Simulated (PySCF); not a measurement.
Someone meant to run CCSD/STO-3G (PySCF) on C$_{4}$H$_{7}$O (SMILES [CH2]C(=O)CC), doublet (typed; the unrestricted solution is spin-contaminated), at a GFN2-xTB geometry.

Here is a job for PySCF.
```python
from pyscf import gto, scf, cc

mol = gto.Mole()
mol.atom = '''
    C     1.44555228   -0.75668889    0.14500962
    C     0.54901498    0.30637915   -0.12990861
    O     0.80095441    1.18545001   -0.95320273
    C    -0.74734734    0.30929467    0.66407780
    C    -1.67627365   -0.77652555    0.12261494
    H     1.23704069   -1.48575989    0.90681963
    H     2.40906990   -0.77370040   -0.33393257
    H    -0.53753478    0.12683720    1.71935813
    H    -1.21681250    1.28779797    0.56012664
    H    -2.60501483   -0.79088719    0.68831743
    H    -1.90862919   -0.58502888   -0.92228922
    H    -1.21143234   -1.75761500    0.19645917
'''
mol.basis = 'sto-3g'
mol.spin = 3
mol.verbose = 4
mol.build()

mf = scf.UHF(mol)
mf.kernel()

mycc = cc.CCSD(mf)
mycc.kernel()
print('E(CCSD) = %.10f' % mycc.e_tot)
mf.analyze()
```

What the program printed (banner, timings and long lists left out):

```
PySCF version 2.14.0

[INPUT] verbose = 4
[INPUT] num. atoms = 12
[INPUT] num. electrons = 39
[INPUT] charge = 0
[INPUT] spin (= nelec alpha-beta = 2S) = 3
[INPUT] symmetry False subgroup None
[INPUT] Mole.unit = angstrom
[INPUT] Symbol           X                Y                Z      unit          X                Y                Z       unit  Magmom
[...]
nuclear repulsion = 168.860522011395
number of shells = 22
number of NR pGTOs = 96
number of NR cGTOs = 32
basis = sto-3g
ecp = {}

******** <class 'pyscf.scf.uhf.UHF'> ********
method = UHF
initial guess = minao
damping factor = 0
level_shift factor = 0
DIIS = <class 'pyscf.scf.diis.CDIIS'>
diis_start_cycle = 1
diis_space = 8
diis_damp = 0
SCF conv_tol = 1e-09
SCF conv_tol_grad = None
SCF max_cycles = 50
direct_scf = True
direct_scf_tol = 1e-13
number electrons alpha = 21  beta = 18
Set gradient conv threshold to 3.16228e-05
init E= -228.324095343136

cycle= 1 E= -227.134506678199  delta_E= 1.19  |g|= 0.398  |ddm|= 3.15
cycle= 2 E= -227.291371359021  delta_E= -0.157  |g|= 0.273  |ddm|= 0.814
cycle= 3 E= -227.338488317815  delta_E= -0.0471  |g|= 0.096  |ddm|= 0.306
cycle= 4 E= -227.357838282581  delta_E= -0.0193  |g|= 0.0351  |ddm|= 0.251
cycle= 5 E= -227.361227132514  delta_E= -0.00339  |g|= 0.0149  |ddm|= 0.101
cycle= 6 E= -227.361844490661  delta_E= -0.000617  |g|= 0.00718  |ddm|= 0.0479
cycle= 7 E= -227.362002662705  delta_E= -0.000158  |g|= 0.00229  |ddm|= 0.0318
cycle= 8 E= -227.362016286034  delta_E= -1.36e-05  |g|= 0.00108  |ddm|= 0.00865
cycle= 9 E= -227.362020280207  delta_E= -3.99e-06  |g|= 0.00064  |ddm|= 0.00397
cycle= 10 E= -227.362022391733  delta_E= -2.11e-06  |g|= 0.000388  |ddm|= 0.00326
cycle= 11 E= -227.362023361435  delta_E= -9.7e-07  |g|= 0.000264  |ddm|= 0.00225
cycle= 12 E= -227.362023906353  delta_E= -5.45e-07  |g|= 0.000167  |ddm|= 0.00203
cycle= 13 E= -227.362024110427  delta_E= -2.04e-07  |g|= 0.000108  |ddm|= 0.0012
cycle= 14 E= -227.362024221173  delta_E= -1.11e-07  |g|= 3.68e-05  |ddm|= 0.00129
cycle= 15 E= -227.36202422917  delta_E= -8e-09  |g|= 1.62e-05  |ddm|= 0.000312
cycle= 16 E= -227.362024230073  delta_E= -9.03e-10  |g|= 7.23e-06  |ddm|= 9.16e-05
Extra cycle  E= -227.362024230156  delta_E= -8.24e-11  |g|= 4.98e-06  |ddm|= 1.21e-05
converged SCF energy = -227.362024230156  <S^2> = 3.7662858  2S+1 = 4.0081346

******** <class 'pyscf.cc.uccsd.UCCSD'> ********
CC2 = 0
CCSD nocc = (np.int64(21), np.int64(18)), nmo = (32, 32)
max_cycle = 50
direct = 0
conv_tol = 1e-07
[...]
E(UCCSD) = -227.6198279872848  E_corr = -0.2578037571291552
E(CCSD) = -227.6198279873
Total Energy =                        -227.362024230155612
[...]
spin_pop of  0 C 2py       0.36472
spin_pop of  0 C 2pz       0.52502
spin_pop of  1 C 1s       -0.00003
spin_pop of  1 C 2s        0.02676
spin_pop of  1 C 2px       0.12575
spin_pop of  1 C 2py       0.19792
spin_pop of  1 C 2pz       0.36807
spin_pop of  2 O 1s       -0.00001
spin_pop of  2 O 2s        0.02489
spin_pop of  2 O 2px       0.74659
spin_pop of  2 O 2py       0.25254
spin_pop of  2 O 2pz       0.15826
spin_pop of  3 C 1s        0.00000
spin_pop of  3 C 2s       -0.00036
spin_pop of  3 C 2px       0.00547
spin_pop of  3 C 2py      -0.00578
spin_pop of  3 C 2pz      -0.00353
spin_pop of  4 C 1s        0.00000
spin_pop of  4 C 2s        0.00878
spin_pop of  4 C 2px       0.00937
spin_pop of  4 C 2py       0.01473
spin_pop of  4 C 2pz       0.00425
spin_pop of  5 H 1s       -0.06732
spin_pop of  6 H 1s       -0.06840
spin_pop of  7 H 1s        0.01861
spin_pop of  8 H 1s        0.00067
spin_pop of  9 H 1s        0.00281
spin_pop of  10 H 1s       -0.00230
spin_pop of  11 H 1s       -0.00255
 ** Mulliken Spin Density (per atom)  **
spin density of  0 C =      1.18480
spin density of  1 C =      0.71847
spin density of  2 O =      1.18226
spin density of  3 C =     -0.00420
spin density of  4 C =      0.03712
spin density of  5 H =     -0.06732
spin density of  6 H =     -0.06840
spin density of  7 H =      0.01861
spin density of  8 H =      0.00067
spin density of  9 H =      0.00281
spin density of  10 H =     -0.00230
spin density of  11 H =     -0.00255
 ** Mulliken pop alpha/beta on meta-lowdin orthogonal AOs **
 ** Mulliken pop       alpha | beta **
[...]
In total            21.00000 | 18.00000
 ** Mulliken atomic charges   ( Nelec_alpha | Nelec_beta ) **
charge of  0C =     -0.06797  (     3.62639      2.44159 )
charge of  1C =     -0.05688  (     3.38768      2.66921 )
charge of  2O =      0.02299  (     4.57964      3.39737 )
charge of  3C =     -0.03269  (     3.01425      3.01844 )
charge of  4C =     -0.10096  (     3.06904      3.03192 )
charge of  5H =      0.04020  (     0.44624      0.51356 )
charge of  6H =      0.03279  (     0.44941      0.51780 )
charge of  7H =      0.03208  (     0.49326      0.47465 )
charge of  8H =      0.03189  (     0.48439      0.48372 )
charge of  9H =      0.03194  (     0.48543      0.48262 )
charge of  10H =      0.03360  (     0.48205      0.48435 )
charge of  11H =      0.03301  (     0.48222      0.48477 )
Dipole moment(X, Y, Z, Debye): -0.20959, -0.46901,  0.56507
```

Task: Find the mistake and give the fix.

Result: The spin was typed as 3, another state of the same parity. The run ends without an error, but with the wrong result: -227.61983 Eh against -227.79710 Eh for the correct input (111.2 kcal/mol). Signs: electrons (alpha, beta) 21, 18 in place of 20, 19; <S^2> 3.77 in place of 1.05. Mend: spin=1.
```diff
 mol.basis = 'sto-3g'
-mol.spin = 3
+mol.spin = 1
 mol.build()
```
